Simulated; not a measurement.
All-electron atom: Sr V in [Ar] 3d9.75 4s2 4p4 5s0.25 (fractional occupations, a model configuration). Calculated with a radial shooting solver on a logarithmic mesh with Libxc functionals: scalar-relativistic Kohn-Sham, BLYP, spin-polarised, spherical densities, point nucleus; open shells are filled with parallel spins first (spin-orbit coupling, left out, can overturn this in heavy ions).

Local quantities along the radius. ELF = 1/(1 + alpha^2) is the electron localisation function; alpha = (tau - tau_W)/tau_unif compares the Pauli kinetic energy density with that of the uniform gas (summed over spins). tau is taken from the large components.

r (bohr)    ELF    alpha
0.001319  1.000  0.02039
0.001523  1.000  0.02031
0.001745  1.000  0.02035
0.002015  1.000  0.02052
0.002309  1.000  0.02082
0.002666  1.000  0.02129
0.003055  1.000  0.02191
0.003528  0.999  0.02279
0.004042  0.999  0.02386
0.004668  0.999  0.02531
0.005348  0.999  0.02705
0.006176  0.999  0.02942
0.007075  0.999  0.03228
0.008171  0.999  0.03621
0.009362  0.998  0.04106
0.01081   0.998  0.04791
0.01239   0.997  0.05667
0.01431   0.995  0.06954
0.01639   0.993  0.08676
0.01893   0.987   0.1134
0.02169   0.978   0.1509
0.02504   0.957   0.2120
0.02869   0.916   0.3021
0.03314   0.831   0.4517
0.03796   0.693   0.6661
0.04384   0.511   0.9778
0.05023   0.372    1.299
0.05801   0.304    1.512
0.06646   0.320    1.458
0.07676   0.417    1.183
0.08794   0.557   0.8921
0.1016    0.691   0.6687
0.1164    0.764   0.5555
0.1344    0.780   0.5313
0.154     0.728   0.6108
0.1778    0.577   0.8554
0.2037    0.383    1.270
0.2352    0.267    1.656
0.2695    0.298    1.535
0.3113    0.465    1.073
0.3566    0.646   0.7402
0.4118    0.753   0.5721
0.4718    0.779   0.5330
0.5449    0.737   0.5981
0.6243    0.608   0.8023
0.721     0.381    1.275
0.826     0.227    1.847
0.954     0.238    1.788
1.093     0.437    1.134
1.262     0.702   0.6510
1.446     0.802   0.4963
1.67      0.776   0.5371
1.913     0.620   0.7835
2.21      0.315    1.474
2.532     0.117    2.745
2.924     0.063    3.860
3.35      0.080    3.399
3.869     0.169    2.214
4.432     0.340    1.394
5.119     0.546   0.9125
5.864     0.682   0.6830
6.773     0.751   0.5756

On this mesh the ELF has minima near r = 0.058, 0.24, 0.83, 2.9 bohr, which separate the shells, and maxima near 0.13 (0.78), 0.47 (0.78), 1.4 (0.80).

Run time: the run behind this took 0.25 s on one thread (processor not recorded).
